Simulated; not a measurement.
A set of 12 reactions (substitution), with CCSD(T)/CBS values in kJ/mol:

```csv
reaction,ΔE
`C[SiH2][SiH2][TeH]` + `[OH][Ge]([OH])([F])[Cl]` → `C[O][Ge]([OH])([F])[Cl]` + `[SiH3][SiH2][TeH]`,98.9
`C=C[SiH](S)Cl` + `O=CN[SiH3]` → `C=CN([SiH3])C=O` + `S[SiH2]Cl`,55.4
`CCCCC(C)Cl` + H₂Te → `CCC[TeH]` + `CC(C)Cl`,-8.5
`N#[C][SnH]([Cl])[Cl]` + `[OH][GaH2]` → `N#C[O][GaH2]` + `[Cl][SnH2][Cl]`,71.3
`C[CH](F)[GaH2]` + CH₃OH → `COC(C)F` + `[GaH3]`,-11.5
`CC(N)CO` + `N=C=O` → `O=C=NCO` + `CCN`,37.8
`CCC(N)O` + H–F → `CCC(N)F` + H₂O,-16.9
`CCC(N)O` + `N[SiH3]` → `NC(O)N[SiH3]` + `CC`,12.3
`CCO[Si](C)(C)C` + `OB(O)S` → `CCSB(O)O` + `C[Si](C)(C)O`,-43.3
`CCCCC(C)Cl` + HBr → `CCCCBr` + `CCCl`,18.1
`C/N=C/OC` + H₂S → `C/N=C/S` + CH₃OH,26.9
`CCC(N)O` + `O[SiH3]` → `NC(O)O[SiH3]` + `CC`,9.2
```

Program: an electronic-structure code. Geometries: PBE0-D4/def2-TZVP. ΔE: electronic, gas phase. CBS: MP2 limit from def2 TZ/QZ plus the TZ coupled-cluster correction, frozen cores. This one scheme is used for every species. Double bonds are as drawn, so ΔE can hold a change between cis and trans. DFT in def2-TZVPP. B3LYP here is the variant with VWN-RPA as its local correlation; programs differ in this. Elements past krypton have def2 core potentials. For Br, Ga, Ge, Sn, Te outer-core shells are correlated without core-valence functions, which leaves a few kJ/mol of doubt a bond. Scalar relativity is left out up to krypton. Each species was taken in one conformer, which may not be the lowest.

Problem. Give the mean, mean absolute and largest difference (level minus CCSD(T)/CBS, kJ/mol) for: PBE-D4, r2SCAN-D4, PBE0-D4, B3LYP-D4, ωB97X-V, ωB97M-V, B2PLYP, PBE, B3LYP, MP2/def2-TZVPP, CCSD(T)/def2-TZVPP, MP2/def2-QZVPP, SCS-MP2/def2-QZVPP, CCSD/CBS(def2). (Best estimate.)

Solution. The calculation gave: 
| level | mean | mean absolute | largest |
| --- | --- | --- | --- |
| PBE-D4 | -6.3 | 6.8 | -31.7 |
| r2SCAN-D4 | -5.5 | 7.3 | -28.6 |
| PBE0-D4 | -4.8 | 6.5 | -30.8 |
| B3LYP-D4 | -6.0 | 8.1 | -26.6 |
| ωB97X-V | -3.9 | 7.8 | -21.0 |
| ωB97M-V | -2.1 | 5.4 | -15.8 |
| B2PLYP | -5.1 | 6.4 | -16.0 |
| PBE | -7.8 | 8.0 | -33.0 |
| B3LYP | -8.3 | 10.0 | -28.5 |
| MP2/def2-TZVPP | 0.1 | 2.0 | 4.4 |
| CCSD(T)/def2-TZVPP | -0.9 | 3.6 | -7.7 |
| MP2/def2-QZVPP | 0.6 | 2.5 | 6.3 |
| SCS-MP2/def2-QZVPP | -1.3 | 1.7 | -4.5 |
| CCSD/CBS(def2) | -0.2 | 1.2 | -2.3 |

The largest T1 diagnostic in the set is 0.018, for `N=C=O` (customary mark 0.02).

CCSD(T)/CBS is a level of theory with its own doubt, and the functionals carry their triple-zeta basis error, so these figures describe this set and don't rank the functionals.

Wall-clock times of runs on species here (2 to 21 atoms): PBE-D4/def2-TZVPP single point (43 runs), 0.2 to 12 s each on 2 to 4 threads, plus one NVIDIA H100 GPU for 4 of the runs; B97M-V/def2-TZVPP single point (36 runs), 0.45 to 19 s each on 2 to 4 threads, plus one NVIDIA H100 GPU for 3 of the runs; wB97M-V/def2-TZVPP single point (43 runs), 0.55 to 30 s each on 2 to 4 threads, plus one NVIDIA H100 GPU for 4 of the runs; PBE0-D4/def2-TZVP vibrational analysis (34 runs), 0.8 s to 3.7 min each on 2 to 4 threads, plus one NVIDIA H100 GPU for 2 of the runs. They ran on various AMD EPYC, Arm Neoverse and Intel Xeon processors (where recorded). Some hosts and some GPUs were shared, so the times are rough. The program was a development build.
